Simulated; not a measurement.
The numbers below are computed, except where a source is named.
All-electron atom: the lithium ion Li2+ in 1s0.5 2p0.5 (fractional occupations, a model configuration). Level of theory: non-relativistic Kohn-Sham, PBEsol, spin-unpolarised, spherical densities, point nucleus; without spin polarisation the odd electron is poorly described (a radial shooting solver on a logarithmic mesh with Libxc functionals).

Radial electron density D(r) = 4 pi r^2 rho(r):

r (bohr),D(r) (e/bohr)
0.02963,0.04079
0.0359,0.05766
0.04349,0.08084
0.05228,0.1108
0.06335,0.1521
0.07676,0.2059
0.09226,0.2708
0.1118,0.3533
0.1355,0.4495
0.1641,0.5551
0.1973,0.6567
0.239,0.7503
0.2896,0.8143
0.3482,0.8323
0.4218,0.7961
0.5111,0.7063
0.6193,0.5829
0.7444,0.4626
0.902,0.3648
1.093,0.3091
1.314,0.2860
1.592,0.2664
1.929,0.2266
2.337,0.1627
2.809,0.09627
3.404,0.04290
4.124,0.01383
4.957,0.003221
6.007,0.0004405

D(r) has 1 maximum, at r = 0.340 bohr.

Cost: the run behind this took 0.03 s on one thread of Arm Neoverse V2. The host was shared with other jobs, which can slow a run.
